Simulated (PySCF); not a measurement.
**Working out the ionisation energy of Ca**

Ca [Ar] 4s2 (1S) → Ca⁺ [Ar] 4s1 (2S). Computed with PySCF 2.14 in x2c-QZVPPall (11s7p4d3f, 73 functions), with the spin-free X2C one-electron Hamiltonian (Gaussian nucleus). Frozen: [Ne]. Energies in hartree (1 hartree = 27.21139 eV):

```json
{"part": "UHF", "Ca (lower)": "-679.636376", "Ca⁺ (upper)": "-679.447616"}
{"part": "CCSD correlation", "Ca (lower)": "-0.264509", "Ca⁺ (upper)": "-0.231996"}
{"part": "(T)", "Ca (lower)": "-0.008930", "Ca⁺ (upper)": "-0.006544"}
```

Q: What does Hartree-Fock give?

A: (-679.447616) − (-679.636376) = 0.188760 hartree = 5.136 eV.

Q: What do CCSD and CCSD(T) give?

A: The CCSD correlation energies differ by 0.032513 hartree = 0.885 eV and the triples by 0.002386 hartree = 0.065 eV, so CCSD gives 6.021 eV and CCSD(T) 6.086 eV.

Measured between the centres of the two terms (NIST): 6.113 eV, so CCSD(T) (valence and next inner shell) is off by -0.027 eV.

What remains against the reference includes basis incompleteness, the frozen core and higher excitations.

Time and hardware: of two of the runs behind this (PySCF), the shorter took 5.5 s of wall time and the longer 20 s, on one thread of Arm Neoverse N1. The hosts were shared, so the times are rough. Work shared with other runs, such as the integrals, isn't counted.
